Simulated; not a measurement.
Reactions of CH₆GeSSi (`[SiH3][GeH]1[CH2][S]1`).

Program: an electronic-structure code. Geometries: PBE0-D4/def2-TZVP. ΔE: electronic, gas phase. CCSD(T)/CBS is the MP2 limit (def2-TZVPP, def2-QZVPP) plus CCSD(T) − MP2 in def2-TZVPP, frozen cores. This one scheme is used for every species. Functionals use def2-TZVPP. B3LYP here is the variant with VWN-RPA as its local correlation; programs differ in this. For Br, Ga, Ge outer-core shells are correlated without core-valence functions, which leaves a few kJ/mol of doubt a bond. Scalar relativity is left out up to krypton. Each species was taken in one conformer, which may not be the lowest.

```
                                                                                       reaction  B3LYP-D4 (kJ/mol)  PBE0-D4 (kJ/mol)  r2SCAN-D4 (kJ/mol)  ωB97X-V (kJ/mol)  CCSD(T)/CBS(def2) (kJ/mol)
                           `[SiH3][GeH]1[CH2][S]1` + `C#CO` → `C#CO[SiH3]` + `[CH2]1[S][GeH2]1`                -60               -46                 -55               -62                         -60
 `[SiH3][GeH]1[CH2][S]1` + `O[SiH](Br)O[SiH3]` → `[SiH3]O[SiH](Br)O[SiH3]` + `[CH2]1[S][GeH2]1`                -77               -62                 -69               -77                         -75
          `[SiH3][GeH]1[CH2][S]1` + `[OH][GaH][Br]` → `[SiH3][O][GaH][Br]` + `[CH2]1[S][GeH2]1`                -68               -55                 -63               -71                         -68
`[SiH3][GeH]1[CH2][S]1` + `[OH][Al]([OH])[Br]` → `[OH][Al]([Br])[O][SiH3]` + `[CH2]1[S][GeH2]1`                -77               -63                 -72               -79                         -77
  `[SiH3][GeH]1[CH2][S]1` + `[OH][Ga]([OH])[F]` → `[OH][Ga]([F])[O][SiH3]` + `[CH2]1[S][GeH2]1`                -68               -55                 -64               -71                         -68
                       `[SiH3][GeH]1[CH2][S]1` + `OC(F)F` → `FC(F)O[SiH3]` + `[CH2]1[S][GeH2]1`                -49               -35                 -46               -53                         -50
```

Largest T1 diagnostic: 0.014, for `[OH][Ga]([OH])[F]`.

Wall times of runs on species here (5 to 13 atoms): PBE0-D4/def2-TZVPP single point (14 runs), 0.45 to 5.5 s each on 2 to 4 threads, plus one NVIDIA H100 GPU for one of the runs; wB97X-V/def2-TZVPP single point (14 runs), 1.1 to 14 s each on 2 to 4 threads, plus one NVIDIA H100 GPU for one of the runs; CCSD(T)/def2-QZVPP single point, 33 s on 4 threads; PBE0-D4/def2-TZVP vibrational analysis (12 runs), 10 s to 3.5 min each on 2 to 4 threads. They ran on various AMD EPYC, Arm Neoverse and Intel Xeon processors (where recorded). Some hosts and some GPUs were shared, so the times are rough. The program was a development build.
